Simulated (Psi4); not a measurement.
Here is a job for Psi4.
```
memory 2 GB

molecule mol {
0 2
C     0.047659    0.082433   -0.051182
O     0.272140    1.158506   -0.578460
O    -1.156745   -0.201742    0.493676
H    -1.749413    0.557359    0.387736
C     0.980188   -0.988971    0.064329
H     0.690192   -1.902860    0.547326
H     1.968976   -0.869389   -0.335668
}

set {
  basis sto-3g
  reference uhf
  freeze_core true
  mp2_type conv
  scf_type pk
  puream true
  d_convergence 1e-8
}

energy('mp2')
print_variables()
```

### Question
What does this run give for the SCF-reference <S^2>, number of basis functions?

### Answer

```
Item                       Result
-------------------------  ------
SCF-reference <S^2>         1.017
number of basis functions      23
```

These values belong to the state on which the SCF converged, which isn't shown to be the lowest.
